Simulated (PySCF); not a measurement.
# Basis-set dependence of excited states

Species: C3H8N2Si.
Z-matrix (Å and degrees, PBE0-D3(BJ)/def2-SVP geometry), rows numbered from 1:
```
C 
N   1  1.4350
C   2  1.2702  1  119.27
Si  3  1.8892  2  119.26  1   177.50
C   4  1.9034  3  108.58  2   -97.51
N   5  1.2728  4  126.98  3  -119.60
H   1  1.1022  2  109.15  3   122.46
H   1  1.1022  2  109.12  3  -121.99
H   1  1.1084  2  113.99  3     0.19
H   3  1.1158  2  120.73  1     0.41
H   4  1.4980  3  110.73  2   145.80
H   4  1.4906  3  109.32  2    23.29
H   5  1.1083  4  116.77  3    59.45
H   6  1.0285  5  110.68  4    -0.86
```

TDDFT with PBE0 (PySCF), vertical singlets, core orbitals frozen in the response, spherical d and f functions. One conformer (not necessarily the lowest) at the PBE0-D3(BJ)/def2-SVP geometry, without solvent, vibrations or thermal averaging.

| basis | functions | diffuse | S1 (eV) | S2 (eV) | S3 (eV) | S4 (eV) | S5 (eV) | LUMO (eV) | α (au) |
| --- | --- | --- | --- | --- | --- | --- | --- | --- | --- |
| 6-31+G* | 128 | yes | 4.15 | 4.42 | 5.33 | 5.71 | 6.43 | -1.41 | 79.6 |
| aug-cc-pVDZ | 214 | yes | 4.10 | 4.37 | 5.29 | 5.67 | 6.24 | -1.44 | 86.6 |
| def2-TZVP | 240 | no | 4.07 | 4.35 | 5.31 | 5.71 | 6.69 | -1.42 | 81.3 |
| def2-TZVPD | 300 | yes | 4.05 | 4.32 | 5.26 | 5.65 | 6.46 | -1.49 | 85.9 |

**Question.** Compare the sets with the largest diffuse one.

**Answer.** States are compared by their number. Against the largest diffuse basis here (def2-TZVPD, itself not a converged limit), sets without diffuse functions differ by up to 0.02 eV in S1 and 0.23 eV in S5; the smaller diffuse sets differ by up to 0.10 and 0.22 eV. State by state, the largest deviation of a set without diffuse functions is S1 0.02, S2 0.02, S3 0.05, S4 0.06, S5 0.23 eV. The same number needn't mean the same state in each row. Against def2-TZVPD the polarisability deviates by -7% in 6-31+G*, +1% in aug-cc-pVDZ, -5% in def2-TZVP. A single + in a Pople set puts diffuse functions on heavy atoms only.

Wall times with 14 atoms in the input: TDDFT PBE0/6-31+G*, 15 s; TDDFT PBE0/aug-cc-pVDZ, 28 s; TDDFT PBE0/def2-TZVP, 32 s; TDDFT PBE0/def2-TZVPD, 55 s. They ran on one thread of Arm Neoverse V2. Each time covers all that its run computed. The hosts were shared, so the times are rough.
